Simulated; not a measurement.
A set of 12 reactions (atomization), with CCSD(T)/CBS values in kJ/mol:

```tsv
reaction	ΔE
`C[Si]1([SiH3])BO1` → B• + C• + 7 H• + O• + 2 Si•	4266.2
`C[O][SnH]([Cl])[S]C` → 2 C• + Cl• + 7 H• + O• + S• + Sn•	4447.5
`O[Si]1([SiH3])CC1` → 2 C• + 8 H• + O• + 2 Si•	4670.0
`OB[CH2][AlH2]` → Al• + B• + C• + 6 H• + O•	3545.8
`CC1C=C1` → 4 C• + 6 H•	4083.2
`O[SiH][SiH](O)O`• → 5 H• + 3 O• + 2 Si•	3604.6
`C[OH+][GaH3-]` → C• + Ga• + 7 H• + O•	3060.2
`[F][SnH]([F])[O][SiH3]` → 2 F• + 4 H• + O• + Si• + Sn•	2962.9
`C1C[SiH2]N1` → 2 C• + 7 H• + N• + Si•	4018.8
`C[SiH](N)O[SiH3]` → C• + 9 H• + N• + O• + 2 Si•	5048.6
`CCN(C)[Si](Cl)(OC)OC` → 5 C• + Cl• + 14 H• + N• + 2 O• + Si•	9464.8
`[OH][Al]1[NH]CO[SiH2]1` → Al• + C• + 6 H• + N• + 2 O• + Si•	4453.5
```

Gas-phase electronic energies from the program, PBE0-D4/def2-TZVP geometries. CCSD(T)/CBS adds triple-zeta CCSD(T) − MP2 to the extrapolated MP2 energy (def2 sets, frozen cores). This one scheme is used for every species, atoms too. Functionals use def2-TZVPP. Open shells (•) are unrestricted, without spin–orbit coupling. Spin–orbit coupling would lower the free atoms: a little for Al, B, C, Cl, F, O, S, Si; clearly for Ga; strongly for Sn. def2 core potentials past Kr. For Ga, Sn outer-core shells are correlated without core-valence functions, so the limit isn't a true one: a few kJ/mol of doubt a bond, and 10 to 20 or more in all where bonds break to atoms. Scalar relativity is left out up to krypton. One conformer a species, not always the lowest.

(1) Give the mean, mean absolute and largest difference (level minus CCSD(T)/CBS, kJ/mol) for: ωB97M-V, B2PLYP, PBE, r2SCAN, HF/def2-TZVPP, MP2/def2-TZVPP, SCS-MP2/def2-TZVPP, CCSD/def2-TZVPP, CCSD(T)/def2-TZVPP, HF/def2-QZVPP, MP2/def2-QZVPP, SCS-MP2/def2-QZVPP, HF/CBS(def2), MP2/CBS(def2). (Best estimate.)

The largest T1 diagnostic in the set is 0.018, for Al• (customary mark 0.045).

CCSD(T)/CBS is a level of theory with its own doubt, and the functionals carry their triple-zeta basis error, so these figures describe this set and don't rank the functionals.

## Answers

(1) The calculation gave: 
| level | mean | mean absolute | largest |
| --- | --- | --- | --- |
| ωB97M-V | 2.0 | 17.3 | -46.0 |
| B2PLYP | -63.6 | 63.6 | -116.3 |
| PBE | 20.2 | 41.3 | 111.5 |
| r2SCAN | -8.5 | 19.7 | -50.1 |
| HF/def2-TZVPP | -1223.1 | 1223.1 | -2547.7 |
| MP2/def2-TZVPP | -59.8 | 59.8 | -101.0 |
| SCS-MP2/def2-TZVPP | -71.9 | 71.9 | -132.8 |
| CCSD/def2-TZVPP | -185.0 | 185.0 | -374.8 |
| CCSD(T)/def2-TZVPP | -122.4 | 122.4 | -242.0 |
| HF/def2-QZVPP | -1214.2 | 1214.2 | -2533.9 |
| MP2/def2-QZVPP | 13.5 | 21.6 | 55.9 |
| SCS-MP2/def2-QZVPP | 10.2 | 14.0 | 30.5 |
| HF/CBS(def2) | -1212.8 | 1212.8 | -2531.7 |
| MP2/CBS(def2) | 62.6 | 62.9 | 154.2 |

Wall times of runs on species here (9 to 24 atoms): PBE0-D4/def2-TZVPP single point (12 runs), 1.6 to 11 s each on 2 to 6 threads, plus one NVIDIA H100 GPU for 3 of the runs; wB97M-V/def2-TZVPP single point (12 runs), 3.3 to 29 s each on 2 to 6 threads, plus one NVIDIA H100 GPU for 3 of the runs; PBE0-D4/def2-TZVP relaxation (12 runs), 15 s to 1.7 min each on 2 to 6 threads, plus one NVIDIA H100 GPU for 4 of the runs; PBE0-D4/def2-TZVP vibrational analysis (5 runs), 71 s to 3.3 min each on 2 to 4 threads. They ran on various AMD EPYC and Arm Neoverse processors (where recorded). Some hosts and some GPUs were shared, so the times are rough. The program was a development build.
